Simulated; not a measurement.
Species: Db+. Configuration: [Rn] 5f12 6d4 7s2 (not the ground configuration). Method: scalar-relativistic Kohn-Sham, PBE, spin-unpolarised, spherical densities, point nucleus; computed with a radial shooting solver on a logarithmic mesh with Libxc functionals.

Unscreened Slater integrals over Kohn-Sham orbitals (hartree).

integral,value
"F0(6d,6d)",0.43626
"F2(6d,6d)",0.22927
"F4(6d,6d)",0.15205
"F0(6d,7s)",0.36431
"G2(6d,7s)",0.13507
"F0(6d,5f)",0.55054
"F2(6d,5f)",0.16082
"F4(6d,5f)",0.080053
"G1(6d,5f)",0.063281
"G3(6d,5f)",0.053362
"G5(6d,5f)",0.042015
"F0(6d,6p)",0.51168
"F2(6d,6p)",0.24226
"G1(6d,6p)",0.26509
"G3(6d,6p)",0.16618
"F0(7s,7s)",0.32699
"F0(7s,5f)",0.41623
"G3(7s,5f)",0.018931
"F0(7s,6p)",0.39769
"G1(7s,6p)",0.044002
"F0(5f,5f)",1.0490
"F2(5f,5f)",0.53049
"F4(5f,5f)",0.35112
"F6(5f,5f)",0.25979
"F0(5f,6p)",0.76931
"F2(5f,6p)",0.31941
"G2(5f,6p)",0.17286
"G4(5f,6p)",0.13373
"F0(6p,6p)",0.66120
"F2(6p,6p)",0.36212

Derived for the open shells (J is the average intra-shell exchange parameter used in DFT+U). 5f: F4/F2 = 0.662, F6/F2 = 0.490, J = (286 F2 + 195 F4 + 250 F6)/6435 = 0.04431 hartree. 6d: Racah B = F2/49 - 5 F4/441 = 0.002955 hartree, C = 35 F4/441 = 0.01207 hartree, C/B = 4.08, F4/F2 = 0.663, J = (F2 + F4)/14 = 0.02724 hartree.

Time and hardware: the run behind this took 0.28 s on one thread (processor not recorded).
